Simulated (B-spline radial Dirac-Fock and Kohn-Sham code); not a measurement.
f′ and f″ of Np, 9.2517 keV to 72.12 keV

The computed values come from a radial atomic solver: the dispersion relation over Dirac-Hartree-Slater subshell photoionisation cross sections, with the Kissel-Pratt high-energy constant (isolated atom, no bound-bound lines or fine structure). The forward scattering factor is f₀ + f′ + i f″.

Edges near this range: L1 22427.0 eV, L2 21600.0 eV, L3 17610.0 eV.

```tsv
hν (eV)	λ (Å)	f′ (e)	f″ (e)
9251.7	1.340	-4.102	11.540
9359	1.325	-4.094	11.340
12000	1.033	?	?
12060	1.028	-4.515	7.680
13910	0.8913	-5.260	6.143
15000	0.8266	-5.908	5.455
15590	0.7953	-6.376	5.132
17479.3	0.7093	-11.243	4.279
22162.9	0.5594	-6.829	9.617
24209.8	0.5121	-3.822	9.705
29830	0.4156	-1.690	7.028
30000	0.4133	-1.662	6.965
34400	0.3604	-1.217	5.608
40000	0.3100	-1.050	4.400
43860	0.2827	-1.043	3.787
45550	0.2722	-1.055	3.560
64310	0.1928	-1.376	2.009
65580	0.1891	-1.401	1.945
70250	0.1765	-1.497	1.732
72120	0.1719	-1.536	1.657
```

Question: What are f′ and f″ at 12000 eV?

Answer: f′ = -4.497 and f″ = 7.740 electrons. By the optical theorem f″ corresponds to a photoabsorption cross section 2 rₑ λ f″ = 45100 b.
